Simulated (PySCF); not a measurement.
Isomers of C7H15B, mass 110.127 u with the commonest isotopes. Method: PySCF, PBE0-D3(BJ)/def2-SVP geometry optimisation, gas phase. One conformer each, none proved a minimum here; rigid rotors.

Question: Order these by rotational constant B, smallest first.
A. `[CH2:1]=[C:2]([CH3:3])[CH2:4][CH2:5][B:6]([CH3:7])[CH3:8]` with C1–C2–C4–C5 120°, C2–C4–C5–B6 76°, C4–C5–B6–C7 -147°
B. `[CH3:1][CH2:2][C@@H:3]1[CH2:4][BH:5][CH2:6][CH2:7][CH2:8]1` with C1–C2–C3–C4 -169°, C2–C3–C4–B5 -165°, C3–C4–B5–C6 20°, C4–B5–C6–C7 -20°, B5–C6–C7–C8 38°
C. `[CH3:1][CH2:2][C@@H:3]1[CH2:4][BH:5][CH2:6][C@H:7]1[CH3:8]` with C1–C2–C3–C4 -62°, C2–C3–C4–B5 -155°, C3–C4–B5–C6 11°, C4–B5–C6–C7 12°, B5–C6–C7–C8 -156°
D. `[CH3:1][C@@H:2]1[BH:3][CH2:4][CH2:5][CH2:6][C@H:7]1[CH3:8]` with C1–C2–B3–C4 -155°, C2–B3–C4–C5 21°, B3–C4–C5–C6 -40°, C4–C5–C6–C7 61°

Answer: A (1086 MHz), B (1300 MHz), C (1603 MHz), D (1848 MHz).

Question: Order these by rotational constant A, largest first.
A. `[CH2:1]=[C:2]([CH3:3])[CH2:4][CH2:5][B:6]([CH3:7])[CH3:8]` with C1–C2–C4–C5 120°, C2–C4–C5–B6 76°, C4–C5–B6–C7 -147°
B. `[CH3:1][CH2:2][C@@H:3]1[CH2:4][BH:5][CH2:6][C@H:7]1[CH3:8]` with C1–C2–C3–C4 -62°, C2–C3–C4–B5 -155°, C3–C4–B5–C6 11°, C4–B5–C6–C7 12°, B5–C6–C7–C8 -156°
C. `[CH3:1][C@@H:2]1[BH:3][CH2:4][CH2:5][CH2:6][C@H:7]1[CH3:8]` with C1–C2–B3–C4 -155°, C2–B3–C4–C5 21°, B3–C4–C5–C6 -40°, C4–C5–C6–C7 61°
D. `[CH3:1][CH2:2][C@@H:3]1[CH2:4][BH:5][CH2:6][CH2:7][CH2:8]1` with C1–C2–C3–C4 -169°, C2–C3–C4–B5 -165°, C3–C4–B5–C6 20°, C4–B5–C6–C7 -20°, B5–C6–C7–C8 38°

Answer: D (3856 MHz), A (3180 MHz), B (2826 MHz), C (2645 MHz).

Question: Order these by out-of-plane moment Σ m c² = (Ia + Ib − Ic)/2, largest first.
A. `[CH3:1][C@@H:2]1[BH:3][CH2:4][CH2:5][CH2:6][C@H:7]1[CH3:8]` with C1–C2–B3–C4 -155°, C2–B3–C4–C5 21°, B3–C4–C5–C6 -40°, C4–C5–C6–C7 61°
B. `[CH2:1]=[C:2]([CH3:3])[CH2:4][CH2:5][B:6]([CH3:7])[CH3:8]` with C1–C2–C4–C5 120°, C2–C4–C5–B6 76°, C4–C5–B6–C7 -147°
C. `[CH3:1][CH2:2][C@@H:3]1[CH2:4][BH:5][CH2:6][C@H:7]1[CH3:8]` with C1–C2–C3–C4 -62°, C2–C3–C4–B5 -155°, C3–C4–B5–C6 11°, C4–B5–C6–C7 12°, B5–C6–C7–C8 -156°
D. `[CH3:1][CH2:2][C@@H:3]1[CH2:4][BH:5][CH2:6][CH2:7][CH2:8]1` with C1–C2–C3–C4 -169°, C2–C3–C4–B5 -165°, C3–C4–B5–C6 20°, C4–B5–C6–C7 -20°, B5–C6–C7–C8 38°

Answer: B (72.33 u·Å²), A (18.68 u·Å²), C (16.72 u·Å²), D (16.37 u·Å²).

| SMILES | point group | Ia (u·Å²) | Ib (u·Å²) | Ic (u·Å²) | κ | μa (D) | μb (D) | μc (D) |
| --- | --- | --- | --- | --- | --- | --- | --- | --- |
| C=C(C)CCB(C)C | C1 | 158.93 | 465.47 | 479.73 | -0.97 | 0.60 | 0.09 | 0.09 |
| CC[C@@H]1CBC[C@H]1C | C1 | 178.86 | 315.22 | 460.65 | -0.41 | 0.21 | 0.40 | 0.03 |
| CC[C@@H]1CBCCC1 | C1 | 131.07 | 388.82 | 487.15 | -0.81 | 0.31 | 0.35 | 0.16 |
| C[C@@H]1BCCC[C@H]1C | C1 | 191.06 | 273.51 | 427.21 | -0.09 | 0.11 | 0.45 | 0.07 |

Timing: 4 timed runs behind this (PBE0-D3(BJ)/def2-SVP geometry optimisation; inputs of 23 atoms) took 2.2 to 10 min of wall time each, on one thread of various Arm Neoverse and Intel Xeon processors. The hosts were shared, so the times are rough.
